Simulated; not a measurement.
Several starts with the same atoms were relaxed. [Al(OSiH3)2]+. Multiplicity 1 throughout.

Start A:

```xyz
11

Al     0.0035    -0.0115    -1.4386
O      1.3999    -0.0115    -0.6324
Si     2.9186     0.0243     0.2459
H      3.5699    -1.1717    -0.2782
H      2.4287    -0.0423     1.6169
H      3.4655     1.3051    -0.1887
O     -1.3907    -0.0115    -0.6337
Si    -2.9173    -0.0195     0.2267
H     -3.0776     1.4085     0.4995
H     -2.6089    -0.8715     1.3743
H     -3.7917    -0.5985    -0.7918
```
Charge +1, spin multiplicity 1.

Calculation: PBE/def2-TZVP, restricted.

```
                                        start  first stationary point     final structure  point group  ΔE (kcal/mol)
-  ------------------------------------------  ----------------------  ------------------  -----------  -------------
A  ligands placed rigidly round Al1: bent 120       very flat minimum  same bonds, linear           D3            0.0
B   ligands placed rigidly round Al1: bent 90       very flat minimum  same bonds, linear           D3            0.0
C  ligands placed rigidly round Al1: bent 150       very flat minimum  same bonds, linear           D3            0.0
D     reference geometry (rough xTB geometry)       very flat minimum  same bonds, linear           D3            0.0
E    ligands placed rigidly round Al1: linear    not proven a minimum  same bonds, linear           D3            0.0
```

ΔE is the electronic energy of the final structure above the lowest one found. The two SiH3 groups turn almost freely against each other (lowest mode about 5 cm⁻¹ from A and 9i cm⁻¹ from D, both within numerical noise of zero), so D3 reflects the twist at which the optimiser stopped, not a preferred conformation. Bonds are judged by distance (1.2 times the sum of covalent radii, 1.32 for bridging hydrogen, 1.5 where pieces are held stiffly; atoms across a flat four-ring of two O, N, S or halogen bridges, and doubly bridged s-block atoms, are not joined). An optimiser finds the nearest stationary point, so a lower structure may exist.
